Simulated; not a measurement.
Cartesian coordinates in Å:
```
C -0.376 0.503 -1.864
Al 0.033 0.018 -0.020
C 1.722 0.497 0.842
C -1.297 -0.995 1.055
F -2.468 -1.261 0.328
H 0.354 0.073 -2.557
H -1.369 0.163 -2.166
H -0.332 1.588 -2.007
H 1.836 0.070 1.841
H 2.579 0.174 0.241
H 1.811 1.585 0.938
H -1.592 -0.455 1.966
H -0.901 -1.959 1.403
```

Total charge 0; spin multiplicity 1.

(1) List the PBE/def2-TZVPP orbital energies in eV. (Estimate.)

Answers

(1) The program gave: Occupied: -1505.92, -659.15, -269.97, -268.18, -268.09, -106.24, -68.38, -68.10, -68.08, -29.10, -16.78, -16.48, -16.29, -11.45, -11.09, -10.44, -9.59, -9.58, -9.37, -9.34, -8.43, -7.61, -6.57, -5.94. Lowest empty: -1.41, -0.53, 0.14, 0.84, 1.74, 1.88, 2.03, 2.24.
